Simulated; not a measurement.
Results of a calculation; reference values are marked as such.
How relativity changes the ionisation of the polonium ion Po+ ([Hg] 6p3) to Po2+ ([Hg] 6p2). Spin-unpolarised spherical Kohn-Sham, PBE, point nucleus unless stated (finite: rms radius 5.5628 fm), a radial shooting solver on a logarithmic mesh with Libxc functionals. A level marked "c x" has the speed of light scaled by that factor and shares open shells by 2j + 1; other Dirac levels either fill j = l - 1/2 first or share by 2j + 1.

non-rel.: E(Po+) (hartree) -20679.8902; E(Po2+) (hartree) -20679.2687; IE (eV) 16.914; HOMO 6p; <r> HOMO (bohr) 2.687
scalar-rel.: E(Po+) (hartree) -22192.3769; E(Po2+) (hartree) -22191.7523; IE (eV) 16.996; HOMO 6p; <r> HOMO (bohr) 2.624
scalar-rel., finite nucleus: E(Po+) (hartree) -22185.1036; E(Po2+) (hartree) -22184.4789; IE (eV) 16.999; HOMO 6p; <r> HOMO (bohr) 2.624
Dirac, 2j+1 shares: E(Po+) (hartree) -22247.4046; E(Po2+) (hartree) -22246.7726; IE (eV) 17.197; HOMO 6p3/2; <r> HOMO (bohr) 2.718
Dirac, low j first: E(Po+) (hartree) -22247.5067; E(Po2+) (hartree) -22246.9287; IE (eV) 15.729; HOMO 6p3/2; <r> HOMO (bohr) 2.743
Dirac, 2j+1 shares, finite nucleus: E(Po+) (hartree) -22240.0284; E(Po2+) (hartree) -22239.3963; IE (eV) 17.200; HOMO 6p3/2; <r> HOMO (bohr) 2.718
Dirac, c x 0.85: E(Po+) (hartree) -23087.2357; E(Po2+) (hartree) -23086.5945; IE (eV) 17.449; HOMO 6p3/2; <r> HOMO (bohr) 2.742
Dirac, c x 2: E(Po+) (hartree) -21013.8358; E(Po2+) (hartree) -21013.2126; IE (eV) 16.957; HOMO 6p3/2; <r> HOMO (bohr) 2.692
Dirac, c x 3: E(Po+) (hartree) -20824.5996; E(Po2+) (hartree) -20823.9774; IE (eV) 16.931; HOMO 6p3/2; <r> HOMO (bohr) 2.689

NIST Atomic Spectra Database: 19 eV (semi-empirical). The relativistic part of the total energy of Po+ is -1560 hartree (Dirac, 2j+1 shares, finite nucleus), 7.5 % of the non-relativistic value. Spin polarisation and multiplet splitting of open shells are left out at every level.

Beside tabulated values, note that relativity, absent from the non-relativistic runs, is large for the heavy elements, and spin-unpolarised runs miss the spin-polarisation part of the exchange energy of open shells, and scalar-relativistic runs lack spin-orbit coupling.

Timing: 18 timed runs behind this took 0.13 to 0.19 s of wall time each (median 0.18 s), on one thread (processor not recorded).
